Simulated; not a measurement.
Species: Np5+. Configuration: [Rn] 5f1 6f1 (not the ground configuration). All-electron calculation, scalar-relativistic Kohn-Sham, SCAN, spin-polarised, spherical densities, finite nucleus; open shells are filled with parallel spins first (spin-orbit coupling, left out, can overturn this in heavy ions); meta-GGA in the generalised Kohn-Sham scheme; Fermi nuclear charge, rms radius 5.7436 fm. Program: a radial shooting solver on a logarithmic mesh with Libxc functionals.

X-ray form factor f0, the Fourier transform of the density (f0(0) = 88):

sin(theta)/lambda (1/angstrom),f0 (electrons)
0.05,87.056
0.1,84.536
0.15,81.073
0.2,77.178
0.25,73.155
0.3,69.206
0.4,62.032
0.5,56.013
0.6,50.888
0.8,42.423
1,35.868
1.25,29.621
1.5,24.709
2,17.910

Time and hardware: the run behind this took 0.37 s (wall time) on one thread (processor not recorded).
